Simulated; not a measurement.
Reactions of CH7GaOSi (`C[SiH](O)[GaH2]`).

Gas-phase electronic energies from the program, PBE0-D4/def2-TZVP geometries. CCSD(T)/CBS is the MP2 limit (def2-TZVPP, def2-QZVPP) plus CCSD(T) − MP2 in def2-TZVPP, frozen cores. This one scheme is used for every species. Functionals use def2-TZVPP. For Ga, Se outer-core shells are correlated without core-valence functions, which leaves a few kJ/mol of doubt a bond. Scalar relativity is left out up to krypton. Each species was taken in one conformer, which may not be the lowest. Close contacts that the SMILES don't draw, and that count in the energies: Ga···O 2.10 Å in `[CH3][Al]([OH])[Se][GaH2]`.

| reaction | CCSD(T)/CBS(def2) (kJ/mol) |
| --- | --- |
| `C[SiH](O)[GaH2]` + H₂ → `C[SiH2]O` + `[GaH3]` | ? |
| `C[SiH](O)[GaH2]` + `BN` → `B[NH][GaH2]` + `C[SiH2]O` | -45 |
| `C[SiH](O)[GaH2]` + `C[Si](O)(O)O` → `C[SiH](O)O[Si](C)(O)O` + `[GaH3]` | ? |
| `C[SiH](O)[GaH2]` + `[CH3][Al]([OH])[SeH]` → `[CH3][Al]([OH])[Se][GaH2]` + `C[SiH2]O` | ? |
| `C[SiH](O)[GaH2]` + H–F → `C[SiH](O)F` + `[GaH3]` | -155 |
| `C[SiH](O)[GaH2]` + `C[SeH]` → `C[Se][GaH2]` + `C[SiH2]O` | -117 |
| `C[SiH](O)[GaH2]` + `O[SiH](O)F` → `C[Si@H](O)O[Si@@H](O)F` + `[GaH3]` | -137 |
| `C[SiH](O)[GaH2]` + `O[SiH](S)Cl` → `S[SiH](Cl)[O][GaH2]` + `C[SiH2]O` | -94 |
| `C[SiH](O)[GaH2]` + `C=N` → `C=[N][GaH2]` + `C[SiH2]O` | -30 |
| `C[SiH](O)[GaH2]` + `O[SiH3]` → `C[SiH](O)[SiH2]O` + `[GaH3]` | 16 |

**Question.** Fill in the missing values. (An estimate is asked.)

**Answer.** Computed: `C[SiH](O)[GaH2]` + H₂ → `C[SiH2]O` + `[GaH3]`: -14.0 kJ/mol; `C[SiH](O)[GaH2]` + `C[Si](O)(O)O` → `C[SiH](O)O[Si](C)(O)O` + `[GaH3]`: -130.9 kJ/mol; `C[SiH](O)[GaH2]` + `[CH3][Al]([OH])[SeH]` → `[CH3][Al]([OH])[Se][GaH2]` + `C[SiH2]O`: -155.6 kJ/mol.

Largest T1 diagnostic: 0.017, for `C=[N][GaH2]`.

Wall-clock times of runs on species here (2 to 18 atoms): PBE0-D4/def2-TZVPP single point (22 runs), 0.05 to 10 s each on 2 to 4 threads, plus one NVIDIA H100 GPU for 3 of the runs; PBE0-D4/def2-TZVP vibrational analysis (19 runs), 0.15 s to 4.6 min each on 2 to 4 threads, plus one NVIDIA H100 GPU for one of the runs. They ran on various AMD EPYC, Arm Neoverse and Intel Xeon processors (where recorded). Some hosts and some GPUs were shared, so the times are rough. The program was a development build.
